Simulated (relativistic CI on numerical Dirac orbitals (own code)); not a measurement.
Ra⁵¹⁺: sensitivity of the levels to the model

Base calculation: Dirac-Coulomb-Breit CI, separate exchange-only KLI orbitals for each configuration, QED by a radiative potential, unscaled Slater integrals.

Configuration list (outside the closed core [Ar] 3d10): 4s²4p⁶4d, 4s²4p⁶4f, 4s²4p⁵4d², 4s²4p⁵4d4f, 4s4p⁶4d², 4s4p⁶4d4f, 4s²4p⁶5s, 4s²4p⁶5p, 4s²4p⁶5d, 4p⁶4d²4f, 4s²4p⁵4d5s, 4s²4p⁶5f, 4s4p⁶4f5s, 4s²4p⁵4d5p, 4s²4p⁶5g, 4s²4p⁵4d5d, 4s4p⁶4d5s, 4p⁶4d³, 4p⁵4d⁴, 4p⁵4d³4f, 4p⁶4d4f², 4p⁶4f³, 4p⁵4d²4f², 4p⁵4d4f³, 4p⁶4f²5s, 4s4p⁶4f², 4s4p⁵4f³, 4s4p⁶4f5p, 4s4p⁵4f²5p, 4p⁶4f²5p. Double excitations out of closed p, d and f shells are left out; levels of such configurations are missing from the list, as are those of other unlisted configurations, and high levels can miss mixing partners. These lack a partner that the ground configuration has and come out too high: 4s²4p⁵4d5s, 4s²4p⁵4d5p, 4s²4p⁵4d5d, 4s²4p⁶5d, 4s²4p⁶5f.

Variants: (1) valence Slater integrals scaled by 0.9; (2) Breit term removed; (3) non-relativistic limit. Shifts of the energy above 4s²4p⁶4d ²D3/2, in eV, for the lowest level and the first level of each name with at least 55 % of one term (blank where a level changes its place among those of its configuration and J or its character, or is not in the variant):

| Level | Base | Δ(1) | Δ(2) | Δ(3) |
| --- | --- | --- | --- | --- |
| 4s²4p⁶4d ²D3/2 | 0.000 | 0.000 | 0.000 | 0.000 |
| 4s²4p⁶4d ²D5/2 | 48.263 | +0.006 | +0.895 | -48.263 |
| 4s²4p⁵4d² ⁴D°1/2 | 206.325 | +1.089 | +0.694 | -22.749 |
| 4s²4p⁵4d² ⁴G°9/2 | 252.966 | +0.902 | +1.754 | -63.064 |
| 4s²4p⁵4d² ²H°11/2 | 258.810 | +0.345 | +1.956 |  |
| 4s²4p⁵4d² ²G°9/2 | 269.342 | -0.720 | +1.784 |  |
| 4s²4p⁵4d² ²P°1/2 | 293.451 | -3.097 | +1.530 | -93.103 |
| 4s²4p⁵4d² ⁴G°11/2 | 301.045 | +0.752 | +2.716 |  |
| 4s²4p⁶4f ²F°5/2 | 317.847 | -2.911 | +1.601 | -48.788 |
| 4s²4p⁵4d4f ⁴G5/2 | 491.667 | +2.229 | +2.183 | -64.657 |
| 4s²4p⁵4d4f ⁴D1/2 | 504.646 | +0.993 | +2.145 | -69.159 |

At this charge energies of transitions that change n are usually good to better than 1 %, and those within a shell (Δn = 0) to a few per cent.

Ionisation energy from the two ground configurations alone: base 2875.86 eV; Breit term removed 2878.23 eV. The NIST ASD value (theoretical) is 2876 eV.

LS names give the leading component of a level, which can be under half, so a name can repeat, a term be missing and a line seem to break the LS rules.

Run times: 4 timed runs behind this needed 9.9 to 12 s of wall time each, on one thread of Arm Neoverse V2. The hosts were shared with other jobs.
